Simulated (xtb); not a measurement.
xtb input (GFN2-xTB):

```bash
xtb mol.xyz --gfn 2 --sp --chrg 1 --uhf 0
```
mol.xyz:
```
5

O      1.12597235     0.31349809    -0.45928207
B      0.00766325    -0.00083978     0.02086262
O     -1.16366227    -0.30936783     0.35667418
H      2.03405412    -0.00587611    -0.34018973
H     -1.77085104    -0.02296707     1.05673972
```

End of the output:

```
         :::::::::::::::::::::::::::::::::::::::::::::::::::::
         ::                     SUMMARY                     ::
         :::::::::::::::::::::::::::::::::::::::::::::::::::::
         :: total energy              -9.996439562791 Eh    ::
         :: gradient norm              0.047448647165 Eh/a0 ::
         :: HOMO-LUMO gap              8.795345364847 eV    ::
         ::.................................................::
         :: SCC energy               -10.090304609788 Eh    ::
         :: -> isotropic ES            0.168107571048 Eh    ::
         :: -> anisotropic ES         -0.005706920874 Eh    ::
         :: -> anisotropic XC         -0.000661476718 Eh    ::
         :: -> dispersion             -0.000886708177 Eh    ::
         :: repulsion energy           0.093865046997 Eh    ::
         :: add. restraining           0.000000000000 Eh    ::
         :: total charge               1.000000000000 e     ::
         :::::::::::::::::::::::::::::::::::::::::::::::::::::

           -------------------------------------------------
          |                Property Printout                |
           -------------------------------------------------

    * Orbital Energies and Occupations

         #    Occupation            Energy/Eh            Energy/eV
      -------------------------------------------------------------
         1        2.0000           -0.9820928             -26.7241
         2        2.0000           -0.9781493             -26.6168
         3        2.0000           -0.9007578             -24.5109
         4        2.0000           -0.8768182             -23.8594
         5        2.0000           -0.8284480             -22.5432
         6        2.0000           -0.8181064             -22.2618
         7        2.0000           -0.7698480             -20.9486
         8        2.0000           -0.7654995             -20.8303 (HOMO)
         9                         -0.4422765             -12.0350 (LUMO)
        10                         -0.4407294             -11.9929
        11                         -0.2769393              -7.5359
        12                         -0.1098740              -2.9898
        13                          0.1130258               3.0756
        14                          0.9536449              25.9500
Note: The following floating-point exceptions are signalling: IEEE_UNDERFLOW_FLAG IEEE_DENORMAL
normal termination of xtb
      -------------------------------------------------------------
                  HL-Gap            0.3232230 Eh            8.7953 eV
             Fermi-level           -0.6038880 Eh          -16.4326 eV

     #   Z          covCN         q      C6AA      α(0)
     1   8 O        1.593    -0.220    17.707     5.679
     2   5 B        1.578     0.552    30.656    11.668
     3   8 O        1.593    -0.220    17.707     5.679
     4   1 H        0.804     0.444     0.411     1.007
     5   1 H        0.804     0.444     0.411     1.007

 Mol. C6AA /au·bohr⁶  :        225.003917
 Mol. C8AA /au·bohr⁸  :       5767.915448
 Mol. α(0) /au        :         25.040076

Wiberg/Mayer (AO) data.
largest (>0.10) Wiberg bond orders for each atom

 ---------------------------------------------------------------------------
     #   Z sym  total        # sym  WBO       # sym  WBO       # sym  WBO
 ---------------------------------------------------------------------------
     1   8 O    2.575 --     2 B    1.664     4 H    0.770     3 O    0.125
     2   5 B    3.362 --     3 O    1.664     1 O    1.664
     3   8 O    2.575 --     2 B    1.664     5 H    0.770     1 O    0.125
     4   1 H    0.803 --     1 O    0.770
     5   1 H    0.803 --     3 O    0.770
 ---------------------------------------------------------------------------

Topologies differ in total number of bonds
Writing topology from bond orders to xtbtopo.mol

molecular dipole:
                 x           y           z       tot (Debye)
 q only:        0.245      -0.027       0.666
   full:        0.298      -0.033       0.812       2.200
molecular quadrupole (traceless):
                xx          xy          yy          xz          yz          zz
 q only:        8.705      -0.774      -5.734      -4.998       0.247      -2.971
  q+dip:        9.809      -1.395      -6.568      -5.613       0.462      -3.240
   full:        8.723      -1.883      -5.967      -4.972       0.637      -2.756

           -------------------------------------------------
          | TOTAL ENERGY               -9.996439562791 Eh   |
          | GRADIENT NORM               0.047448647165 Eh/α |
          | HOMO-LUMO GAP               8.795345364847 eV   |
           -------------------------------------------------

------------------------------------------------------------------------
------------------------------------------------------------------------
 total:
 SCF:
```
